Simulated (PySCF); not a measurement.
Telling isomers of C3H12N2Si3 apart by NMR

PySCF 2.14 calculation with structure optimised with GFN2-xTB and PBE0/pcSseg-1 with gauge-including orbitals; one averaged value for each set of equivalent atoms, no solvent, no relativistic terms, one conformer.

References, each an isolated molecule treated in the same way: TMS for 1H (σref 31.72), 13C (σref 186.93). Where no couplings were computed, multiplicities follow the n + 1 count of equivalent neighbours, and m marks all less simple cases (inequivalent or close neighbours, rings, F or P nearby). Shifts are as computed. Against solution values, carbons near 30 ppm lie about +3 ppm off and those near 130 ppm about +5 ppm. Of 1211 compounds with measured shifts, 218 miss one by over three times the rms of a fit or turn the order of signals round; such compounds aren't used in these exercises. OH and NH positions are gas-phase values without hydrogen bonding to other molecules.

(1) Tabulate the signals of `[H]/N=C\[C@H]1C[SiH2]N[SiH2][SiH2]1`, `CN(C)[Si@@H](C#N)[SiH2][SiH3]`, `C=C[Si@@H](N=C)N([SiH3])[SiH3]` and their relative energies.

(2) What is the quickest way to tell [H]/N=C\[C@H]1C[SiH2]N[SiH2][SiH2]1 from C=C[Si@@H](N=C)N([SiH3])[SiH3]?

(3) What is the quickest way to tell [H]/N=C\[C@H]1C[SiH2]N[SiH2][SiH2]1 from CN(C)[Si@@H](C#N)[SiH2][SiH3]?

(4) What is the quickest way to tell CN(C)[Si@@H](C#N)[SiH2][SiH3] from C=C[Si@@H](N=C)N([SiH3])[SiH3]?

Answers

(1) 
| SMILES | carbon types | δC | δH | E rel. (kcal/mol) |
| --- | --- | --- | --- | --- |
| [H]/N=C\[C@H]1C[SiH2]N[SiH2][SiH2]1 | 2×CH 1×CH2 | 181.0, 33.2, 13.8 | 10.22 (br s, 1H), 7.73 (d, 1H), 5.22 (m, 1H), 5.11 (m, 1H), 5.06 (m, 1H), 4.92 (m, 1H), 3.86 (m, 1H), 3.64 (m, 1H), 1.83 (m, 1H), 1.11 (m, 1H), 1.02 (m, 1H), -0.76 (br s, 1H) | 0.0 |
| CN(C)[Si@@H](C#N)[SiH2][SiH3] | 1×C 2×CH3 | 125.9, 42.7 | 5.39 (m, 1H), 3.73 (m, 3H), 3.46 (m, 1H), 3.39 (m, 1H), 2.67 (s, 6H) | 23.6 |
| C=C[Si@@H](N=C)N([SiH3])[SiH3] | 1×CH 2×CH2 | 172.8, 147.1, 138.0 | 8.83 (m, 1H), 8.79 (m, 1H), 6.73 (m, 1H), 6.54 (m, 1H), 6.48 (m, 1H), 5.54 (d, 1H), 4.73 (s, 6H) | 6.6 |

Energies are electronic energies at PBE0/pcSseg-1 on these geometries, without zero-point or thermal terms, each for the one conformer computed, which needn't be the lowest.

(2) Both give the same number of carbon signals, but DEPT or the intensities differ. The first has an sp3 CH bonded to Si at 33.2 ppm, the second a C=N carbon (CH2) at 172.8 ppm. Their most deshielded carbons lie at 181.0 and 172.8 ppm. In the proton spectra the most deshielded non-exchanging signals are 7.73 (d, 1H) and 8.83 (m, 1H).

(3) Count the carbon signals: 3 against 2. The first has a C=N carbon (CH) at 181.0 ppm, the second a nitrile carbon (C) at 125.9 ppm. In the proton spectra the most deshielded non-exchanging signals are 7.73 (d, 1H) and 5.39 (m, 1H).

(4) Count the carbon signals: 2 against 3. The first has a nitrile carbon (C) at 125.9 ppm, the second a C=N carbon (CH2) at 172.8 ppm. In the proton spectra the most deshielded non-exchanging signals are 5.39 (m, 1H) and 8.83 (m, 1H).

Cost: 3 timed runs behind this (PBE0/pcSseg-1 NMR shielding; inputs of 20 atoms) needed 44 s to 2.2 min of wall time each, on one thread of Intel Xeon Platinum 8488C or Intel Xeon at 2.5 GHz. The hosts were shared, so the times are rough.
